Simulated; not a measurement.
## Energy profile

The step: CH₈AlN ([CH3][AlH2][NH3]) + NH₃ → AlN₂H₇ ([NH2][AlH2][NH3]) + CH₄; bonds formed: Al1–N6, C2–H7; bonds broken: Al1–C2, H7–N8 (atoms numbered as in the saddle structure below).

```xyz
15
angstrom
Al -0.3928 0.0550 -0.3461
C 0.4844 -1.9839 -0.7001
H 0.0257 0.6631 -1.7704
H -1.8377 -0.4463 0.1393
H -1.3663 2.1420 1.1797
N -1.0054 2.0826 0.2337
H 0.9600 -1.0310 0.3455
N 1.0166 0.0179 1.0178
H -0.3240 -2.0673 -1.4388
H 1.4156 -2.1120 -1.2633
H 0.3605 -2.8482 -0.0374
H -1.7595 2.3343 -0.3963
H -0.2734 2.7761 0.1248
H 0.8118 -0.1086 1.9999
H 1.8844 0.5261 0.9116
```

Electronic energies by CCSD(T) at an estimated basis limit (MP2 extrapolated from triple and quadruple zeta, plus CCSD(T) − MP2 in triple zeta), on PBE0-D4/def2-TZVP structures; CH₁₁AlN₂, closed shell; no counterpoise correction. Computed with an electronic-structure code (basis: def2-TZVPP and def2-QZVPP); correlated methods freeze the cores. Extrapolation: Hartree–Fock as exp(−7.88 √X), correlation as X^−2.97.

(1) Give the profile in eV, counted from the separated reactants. (An estimate is asked for; the value comes from the calculation.)

T1 diagnostic: at most 0.009.

Results:

(1) By the calculation:
| point | eV |
| --- | --- |
| separated: CH₈AlN (linked as [CH3][AlH2][NH3]; Al1, C2, H3, H4, H7, N8, H9, H10, H11, H14, H15; singlet) + NH₃ (H5, N6, H12, H13; singlet) | 0.000 |
| start structure | -0.429 |
| saddle | 0.975 |
| end structure | -0.955 |
| separated: AlN₂H₇ (linked as [NH2][AlH2][NH3]; Al1, H3, H4, H5, N6, N8, H12, H13, H14, H15; singlet) + CH₄ (C2, H7, H9, H10, H11; singlet) | -0.917 |

For scale, one of the runs: CCSD(T)/def2-TZVPP, 289 basis functions, launched by `dft run in.yaml --threads 8 --pin off --events-out ev --progress --plain --max-ram 19148MiB`. The run took 95 s on 8 CPU threads of an Arm Neoverse V2 (shared host), with 9 GiB of host memory at its peak.
